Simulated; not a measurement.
Candidate structures and what became of them. BHN, drawn as [B]=N. Multiplicity 2 throughout.

Atoms are numbered as in this geometry, which each start damages in one way:

```xyz
3

B      1.1577    -0.0448     0.0256
N     -0.0829     0.0008    -0.0019
H     -1.0748     0.0440    -0.0237
```
Charge 0, spin multiplicity 2.

A. all coordinates scaled by 0.88
B. all coordinates scaled by 1.25
C. bond B1-N2 stretched by 0.5 A
D. positions of B1 and N2 exchanged

Q: Say which proposals end with the intended bond graph after optimisation with frozen-core CCSD(T)/def2-TZVP, unrestricted.

A: A, B, C. The others end as: D → lost N–H; formed B–H (bonds: 1 B–H, 1 B–N).

```tsv
	first stationary point	ΔE (kcal/mol)
A	minimum	0.0
B	minimum	0.0
C	minimum	0.0
D	minimum	18.2
```

ΔE is the electronic energy of the final structure above the lowest one found. Bonds are judged by distance (1.2 times the sum of covalent radii, 1.32 for bridging hydrogen, 1.5 where pieces are held stiffly; atoms across a flat four-ring of two O, N, S or halogen bridges, and doubly bridged s-block atoms, are not joined). An optimiser finds the nearest stationary point, so a lower structure may exist.
D: This linear structure has bending modes that are not degenerate, as happens for one component of a Π or Δ state; one real determinant describes such a state only in part.
D: The multiplicity was held at 2; other spin states were not compared, and one may lie lower.
